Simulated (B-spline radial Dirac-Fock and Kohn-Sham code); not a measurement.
Z = 97 (berkelium), transition energy 130 keV. Method: a Dirac-Hartree-Slater potential of the neutral atom with a Latter tail (no hole, which puts coefficients of high multipoles low close above an edge), finite nucleus with surface currents. Computed with a radial finite-basis atomic code. The K shell is not open to conversion at this energy. Subshells that would emit electrons below 1 keV are left out.

**Question.** A pure transition shows α(L) = 946, L1/L2 = 0.0558 and L1/L3 = 0.136. What is its multipolarity?
A. E4
B. E3
C. M4
D. E2
E. E1
F. M3
G. M1
H. M2

**Answer.** A. For comparison, α(L), L1/L2, L1/L3 are E1 0.0559, 1.70, 2.27; E2 4.53, 0.0729, 0.133; E3 85.6, 0.0611, 0.138; M1 2.76, 7.31, 223; M2 29.0, 7.81, 4.63; M3 341, 6.23, 0.736; M4 3830, 5.07, 0.287.
